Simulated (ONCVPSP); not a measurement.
# radium: variants of one ONCV potential

Base potential:

ONCVPSP 4.0.1 input, shortened (lines: element, Z, core and valence counts, functional; n l f; lmax; l rc ep ncon nbas qcut; lloc lpopt rc5 dvloc0; l nproj debl; icmod fcfact rcfact), LDA (Perdew-Wang 92), scalar-relativistic:

```
  Ra 88.00   13    4  -001012      upf
    1    0    2.00
    2    0    2.00
    2    1    6.00
    3    0    2.00
    3    1    6.00
    3    2   10.00
    4    0    2.00
    4    1    6.00
    4    2   10.00
    4    3   14.00
    5    0    2.00
    5    1    6.00
    5    2   10.00
    6    0    2.00
    6    1    6.00
    6    2    0.50
    7    0    1.50
    3
    0    2.75    0.00    4    8    5.40
    1    3.30    0.00    4    8    4.90
    2    3.25    0.00    3    6    3.10
    3    3.20    0.09    3    7    3.90
    4    5    2.50    1.00
    0    2    2.80
    1    2    3.60
    2    2    3.30
    3    1    2.40
    3    4.75    1.45
```

Cutoffs, loose and tight: the cutoffs (Ha) at which the residual kinetic energy of the hardest occupied pseudo-wave falls to 1 and 0.1 mHa per electron. They do not see the model core or the augmentation charge, which bear on the density cutoff. Test errors are all-electron minus pseudo excitation energies from the reference, over the configurations 6s2 6p6 6d0 7s2; 6s2 6p6 6d0 7s1; 6s2 6p6 6d0 7s0; 6s2 6p6 6d1 7s1. A dash means not determined; rows that change the core or the reference have their own tests. The largest error is taken over the tests solved by every variant that gives reliable tests at all: 6s2 6p6 6d0 7s1; 6s2 6p6 6d0 7s2; 6s2 6p6 6d1 7s1.

A true bound ghost makes a file unfit for plane-wave use even where its test errors are small: the radial tests pick states by their node count and pass the ghost by.

```tsv
change	outcome	cutoff, loose	cutoff, tight	bound ghosts	GHOST(+) flags above zero	largest test error (meV)
base	generated	8.3 Ha	10 Ha	none	none	-2.1
d: rc 4.34	generated	8.3 Ha	10 Ha	none	d	-2.0
local potential polynomial inside 2.50 bohr (lpopt 5, dvloc0 3 Ha)	generated	8.3 Ha	10 Ha	s	none	-2.2
local potential polynomial inside 2.25 bohr (lpopt 5, dvloc0 1 Ha)	generated	8.3 Ha	10 Ha	none	none	-2.1
core correction Teter function, fcfact 6.8, rcfact 1.45	generated	8.3 Ha	10 Ha	none	none	-2.2
functional Wu-Cohen	generated	8.3 Ha	10 Ha	none	none	-2.3
p: debl 0.95	generated	8.3 Ha	10 Ha	none	none	-2.1
p: rc 2.68	generated	8.3 Ha	10 Ha	none	none	-2.1
```

(1) What comes out with this change to the base: all radii but the core radius scaled by about 1.31 (s 3.60, p 4.32, d 4.26, f 4.20 bohr); local potential polynomial inside 3.28 bohr (lpopt 5, dvloc0 1 Ha)?

Results:

(1) outcome: generated, projector energies reset by the program; cutoff, loose: 5.4 Ha; cutoff, tight: 7.5 Ha; bound ghosts: none; GHOST(+) flags above zero: d; largest test error (meV): -2.3.

Time and hardware: 9 timed runs behind this needed 6.4 to 7.6 s of wall time each (median 6.6 s), on one thread (processor not recorded).
